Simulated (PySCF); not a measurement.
Isomers of C9H9N, mass 131.073 u with the commonest isotopes. Level of theory: PBE0-D3(BJ)/def2-SVP geometry optimisation, gas phase (PySCF 2.14.0). One conformer each, none proved a minimum here; rigid rotors.

Question: Order these by rotational constant B, smallest first.
A. `[CH2:1]=[CH:2]/[CH:3]=[CH:4]/[c:5]1[cH:6][cH:7][cH:8][cH:9][n:10]1` with C1–C2–C3–C4 180°, C3–C4–C5–C6 180°
B. `[CH:1]#[C:2][CH2:3][C:4](=[CH2:5])[C:6](=[CH2:7])[CH2:8][C:9]#[N:10]` with C2–C3–C4–C5 99°, C3–C4–C6–C7 -139°, C4–C6–C8–C9 -81°
C. `CC1=CNC2=CC=CC=C12` (3-methylindole)
D. `CC1=CC=C2C=CNC2=C1` (6-methylindole)
E. `[CH:1]#[C:2]/[C:3]([C:4]#[N:5])=[CH:6]\[CH2:7][C:8](=[CH2:9])[CH3:10]` with C3–C6–C7–C8 111°, C6–C7–C8–C9 112°

Answer: A (616.5 MHz), E (765.5 MHz), D (1044 MHz), C (1269 MHz), B (1369 MHz).

Question: Order these by rotational constant A, largest first.
A. `[CH2:1]=[CH:2]/[CH:3]=[CH:4]/[c:5]1[cH:6][cH:7][cH:8][cH:9][n:10]1` with C1–C2–C3–C4 180°, C3–C4–C5–C6 180°
B. `[CH:1]#[C:2][CH2:3][C:4](=[CH2:5])[C:6](=[CH2:7])[CH2:8][C:9]#[N:10]` with C2–C3–C4–C5 99°, C3–C4–C6–C7 -139°, C4–C6–C8–C9 -81°
C. 3-methylindole, `Cc1c[nH]c2ccccc12`
D. 6-methylindole (`Cc1ccc2cc[nH]c2c1`)
E. `[CH:1]#[C:2]/[C:3]([C:4]#[N:5])=[CH:6]\[CH2:7][C:8](=[CH2:9])[CH3:10]` with C3–C6–C7–C8 111°, C6–C7–C8–C9 112°

Answer: A (4775 MHz), D (3423 MHz), C (2611 MHz), E (2086 MHz), B (1435 MHz).

Question: Order these by out-of-plane moment Σ m c² = (Ia + Ib − Ic)/2, smallest first.
A. 3-methylindole, `Cc1c[nH]c2ccccc12`
B. `[CH2:1]=[CH:2]/[CH:3]=[CH:4]/[c:5]1[cH:6][cH:7][cH:8][cH:9][n:10]1` with C1–C2–C3–C4 180°, C3–C4–C5–C6 180°
C. `[CH:1]#[C:2][CH2:3][C:4](=[CH2:5])[C:6](=[CH2:7])[CH2:8][C:9]#[N:10]` with C2–C3–C4–C5 99°, C3–C4–C6–C7 -139°, C4–C6–C8–C9 -81°
D. `[CH:1]#[C:2]/[C:3]([C:4]#[N:5])=[CH:6]\[CH2:7][C:8](=[CH2:9])[CH3:10]` with C3–C6–C7–C8 111°, C6–C7–C8–C9 112°

Answer: B (0.00 u·Å²), A (1.58 u·Å²), C (52.04 u·Å²), D (60.45 u·Å²).

```csv
SMILES,point group,Ia (u·Å²),Ib (u·Å²),Ic (u·Å²),κ,μa (D),μb (D),μc (D)
Cc1c[nH]c2ccccc12,Cs,193.58,398.13,588.54,-0.53,1.02,1.88,0.01
C=C/C=C/c1ccccn1,Cs,105.83,819.81,925.65,-0.97,1.14,1.17,0.00
C#C/C(C#N)=C\CC(=C)C,C1,242.30,660.21,781.62,-0.83,3.64,2.20,0.92
Cc1ccc2cc[nH]c2c1,–,147.66,484.16,628.64,-0.82,0.80,1.96,0.04
C#CCC(=C)C(=C)CC#N,C1,352.30,369.11,617.34,0.79,2.75,1.40,1.90
```

Run times: 5 timed runs behind this (PBE0-D3(BJ)/def2-SVP geometry optimisation; inputs of 19 atoms) needed 76 s to 3 min of wall time each (median 2.6 min), on one thread of Intel Xeon Platinum 8375C (where recorded). Some hosts were shared with other jobs.
